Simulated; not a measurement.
Task: Isoelectronic series with 14 electrons, each ion in its NIST ground configuration. All-electron calculation, scalar-relativistic Kohn-Sham, PBE, spin-unpolarised, spherical densities, finite nucleus; Fermi nuclear charge, rms radius of each element as measured or else 0.836 A^(1/3) + 0.57 fm. Program: a radial shooting solver on a logarithmic mesh with Libxc functionals. Total energies (hartree) and orbital eigenvalues (eV) (* marks an orbital that is empty in some or all of the ions):

ion    configuration  E (hartree)        4p*        4s*        3d*         3p         3s         2p         2s
Cs41+   [Ne] 3s2 3p2   -6271.0809  -1619.722  -1690.131  -2828.872  -3021.691  -3193.131  -7522.179  -8074.280
Ce44+   [Ne] 3s2 3p2   -7042.2335  -1856.338  -1937.814  -3239.376  -3454.075  -3652.516  -8543.780  -9188.099
Pm47+   [Ne] 3s2 3p2   -7863.9945  -2109.716  -2203.980  -3677.891  -3916.757  -4146.494  -9634.124  -10386.15
Gd50+   [Ne] 3s2 3p2   -8737.7755  -2380.047  -2489.093  -4144.531  -4410.134  -4676.148  -10794.14  -11671.78
Ho53+   [Ne] 3s2 3p2   -9665.2392  -2667.533  -2793.683  -4639.415  -4934.631  -5242.724  -12024.83  -13048.91
Yb56+   [Ne] 3s2 3p2  -10648.0852  -2972.393  -3118.321  -5162.674  -5490.703  -5847.559  -13327.24  -14521.70
Ta59+   [Ne] 3s2 3p2  -11688.3310  -3294.858  -3463.661  -5714.443  -6078.836  -6492.199  -14702.49  -16095.03
Os62+   [Ne] 3s2 3p2  -12788.1028  -3635.175  -3830.413  -6294.870  -6699.547  -7178.330  -16151.76  -17774.24
Au65+   [Ne] 3s2 3p2  -13949.8768  -3993.609  -4219.389  -6904.105  -7353.383  -7907.888  -17676.32  -19565.51
Pb68+   [Ne] 3s2 3p2  -15176.2678  -4370.439  -4631.472  -7542.311  -8040.930  -8682.987  -19277.48  -21475.58
At71+   [Ne] 3s2 3p2  -16470.3937  -4765.961  -5067.686  -8209.655  -8762.804  -9506.096  -20956.64  -23512.47
Pa77+   [Ne] 3s2 3p2  -19275.4872  -5614.364  -6017.114  -9632.477  -10312.20  -11307.53  -24554.96  -28003.01
Pu80+   [Ne] 3s2 3p2  -20794.0581  -6067.934  -6532.935  -10388.34  -11141.16  -12292.23  -26477.32  -30477.57
Bk83+   [Ne] 3s2 3p2  -22398.2606  -6541.563  -7078.688  -11174.07  -12007.29  -13339.18  -28483.97  -33126.12
Fm86+   [Ne] 3s2 3p2  -24091.4438  -7035.660  -7655.775  -11989.90  -12911.44  -14451.87  -30576.83  -35960.05
Lr89+   [Ne] 3s2 3p2  -25880.9450  -7550.638  -8266.531  -12836.04  -13854.47  -15636.17  -32757.74  -38999.41
Sg92+   [Ne] 3s2 3p2  -27774.8237  -8086.937  -8913.567  -13712.70  -14837.28  -16898.71  -35028.66  -42267.01
Mt95+   [Ne] 3s2 3p2  -29780.7448  -8645.029  -9599.510  -14620.12  -15860.86  -18246.21  -37391.70  -45786.11

Estimate the row of Ra74+ ([Ne] 3s2 3p2).

Result: E (hartree) -17835.1990; 4p* -5180.494; 4s* -5529.077; 3d* -8906.320; 3p -9519.669; 3s -10379.74; 2p -22715.31; 2s -25684.28.

Timing: 19 timed runs behind this took 0.06 to 0.07 s of wall time each (median 0.06 s), on one thread (processor not recorded).
